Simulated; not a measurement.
C6H7, charge +1, singlet, at a GFN2-xTB geometry (a state made from the parent by changing its charge); CCSD(T)/STO-3G.

The program was given this input:
Input:
```yaml
crystal:
  periodic: [false, false, false]
  atoms:
    - {symbol: C, position_ang: [-0.01515903, -1.21919119, -0.24620081]}
    - {symbol: C, position_ang: [1.22176268, -0.94216196, -0.24474904]}
    - {symbol: C, position_ang: [1.29338382, 0.57718316, -0.19479890]}
    - {symbol: C, position_ang: [0.24647538, 1.28980862, 0.18217952]}
    - {symbol: C, position_ang: [-1.07919537, 0.70105320, 0.52124576]}
    - {symbol: C, position_ang: [-1.31864262, -0.71740437, -0.14373502]}
    - {symbol: H, position_ang: [2.13142724, -1.50738160, -0.28876970]}
    - {symbol: H, position_ang: [2.26012098, 0.96916819, -0.46559405]}
    - {symbol: H, position_ang: [0.34344149, 2.35908445, 0.32018135]}
    - {symbol: H, position_ang: [-1.89358271, 1.33284049, 0.16184182]}
    - {symbol: H, position_ang: [-1.16426677, 0.65055858, 1.61181948]}
    - {symbol: H, position_ang: [-1.81210227, -0.65192459, -1.11806823]}
    - {symbol: H, position_ang: [-1.95678691, -1.28807024, 0.53494007]}
basis:
  gaussian:
    orbitals: STO-3G
total_charge: 1
magnetization: {spin_polarized: false}
correlation: {method: ccsd_t, diis_vectors: 4}
```

The log (banner, timings and long lists left out):

```
Functional definition: HF
520 factors; integrals over basis functions are off by at most 4.5e-5 eV
mean field evaluation 1: about -6206.6392 eV, gradient 2.0e1 eV
mean field evaluation 2: about -6206.9087 eV, gradient 1.9e1 eV
mean field evaluation 4: about -6208.4512 eV, gradient 3.2e0 eV
mean field evaluation 8: about -6208.5103 eV, gradient 4.5e-2 eV
mean field evaluation 16: about -6208.2028 eV, gradient 3.2e0 eV
mean field -6208.50934563 eV, -228.1585101732 hartree, gradient 2.5e-6 eV, S^2 0.000000; 0 other end points of the search recorded, 0 dependent functions left out; unrestricted orbitals would lower it
6 core orbitals not correlated
reference -6208.50934563 eV, -228.1585101732 hartree; 15, 15 occupied and 16, 16 virtual orbitals, 520 factors
second order -9.15810428 eV of doubles, -0.00000000 eV of singles
cycle   1  -10.43106228 eV  change    -1.3e0 eV  update   1.2e-1
cycle   2  -11.12973344 eV  change   -7.0e-1 eV  update   4.9e-2
cycle   3  -11.32838374 eV  change   -2.0e-1 eV  update   2.4e-2
cycle   4  -11.34290451 eV  change   -1.5e-2 eV  update   8.3e-3
cycle   5  -11.33832866 eV  change    4.6e-3 eV  update   2.8e-3
cycle   6  -11.33608814 eV  change    2.2e-3 eV  update   1.1e-3
cycle   7  -11.33496795 eV  change    1.1e-3 eV  update   5.4e-4
cycle   8  -11.33510606 eV  change   -1.4e-4 eV  update   2.1e-4
cycle   9  -11.33548583 eV  change   -3.8e-4 eV  update   8.6e-5
cycle  10  -11.33563539 eV  change   -1.5e-4 eV  update   5.0e-5
cycle  11  -11.33564318 eV  change   -7.8e-6 eV  update   2.5e-5
perturbative correction -0.21805214 eV, -0.0080132682 hartree
Total energy: -6220.06304095 eV, -228.5831006447 hartree
```
